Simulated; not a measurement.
An input meant for SnH2 (charge 0, singlet).

```yaml
crystal:
  periodic: [false, false, false]
  atoms:
    - {symbol: Sn, position_ang: [0.013814, -0.100590, -0.873481]}
    - {symbol: H, position_ang: [1.295433, -0.159811, 0.550433]}
    - {symbol: H, position_ang: [-1.092781, 0.107231, 0.487973]}
basis:
  gaussian: {orbitals: def2-SVPD}
hamiltonian: {xc: {name: r2SCAN50}}
scf: {omitted_lower_state_checks: [starts]}
relax: {f_tol: 0.001, max_steps: 3}
output: {forces: true}
```

```sh
$ dft run in.yaml --threads 4 --pin off --events-out ev --progress --plain --max-ram 3916MiB
```

It prints (some lines left out):

```
Functional definition: r2SCAN50
626 factors; integrals over basis functions are off by at most 3.5e-4 eV
mean field evaluation 1: about -5862.7460 eV, gradient 7.6e0 eV
mean field evaluation 2: about -5862.9825 eV, gradient 3.7e0 eV
mean field evaluation 4: about -5863.0461 eV, gradient 1.1e-1 eV
mean field evaluation 8: about -5863.0471 eV, gradient 2.5e-3 eV
mean field -5863.04711472 eV, -215.4630073498 hartree, gradient 3.8e-5 eV, S^2 0.000000; 0 other end points of the search recorded, 0 dependent functions left out
reference -5863.04712004 eV, -215.4630075455 hartree; 12, 12 occupied and 36, 36 virtual orbitals, 626 factors
relax step   1: F+E_penalty+E_count = -5863.04711472 eV  Δ(F+E_penalty+E_count) = +0.000e0 eV  max|allowed force component| = 1.467e0 eV/Å  Δτ_max = 0.0000 Å  (20 SCF iters, accepted)
626 factors; integrals over basis functions are off by at most 3.0e-4 eV
mean field evaluation 16: about -5863.0351 eV, gradient 1.5e-2 eV
mean field -5863.03507164 eV, -215.4625647747 hartree, gradient 1.9e-5 eV, S^2 0.000000; 0 other end points of the search recorded, 0 dependent functions left out
reference -5863.03507698 eV, -215.4625649709 hartree; 12, 12 occupied and 36, 36 virtual orbitals, 626 factors
relax step   2: F+E_penalty+E_count = -5863.03507164 eV  Δ(F+E_penalty+E_count) = +1.204e-2 eV  max|allowed force component| = 1.880e0 eV/Å  Δτ_max = 0.1972 Å  (27 SCF iters, rejected (line search))
626 factors; integrals over basis functions are off by at most 3.1e-4 eV
mean field -5863.20935695 eV, -215.4689696419 hartree, gradient 6.8e-6 eV, S^2 0.000000; 0 other end points of the search recorded, 0 dependent functions left out
reference -5863.20936229 eV, -215.4689698381 hartree; 12, 12 occupied and 36, 36 virtual orbitals, 626 factors
relax step   3: F+E_penalty+E_count = -5863.20935695 eV  Δ(F+E_penalty+E_count) = -1.622e-1 eV  max|allowed force component| = 2.278e-1 eV/Å  Δτ_max = 0.0985 Å  (25 SCF iters, accepted)
Error: geometry relaxation did not converge after 3 steps: max|allowed force component| = 2.28e-1 eV/Å (threshold 1.0e-3). Raise `relax.max_steps` over both its present limit and 3, loosen `relax.f_tol`, or start from a geometry closer to equilibrium. Where this run's directory can be resumed (`checkpoint.write`), a resume goes on for up to `relax.max_steps` more
```

In this input the relaxation is allowed too few steps for its threshold. The SCF steps converged, but the relaxation ran out of steps.

Time and hardware: the run behind this (3 atoms in its input) lasted 2 s of wall time on 4 threads of Arm Neoverse V1. The host was shared, so the time is rough. The program was a development build.
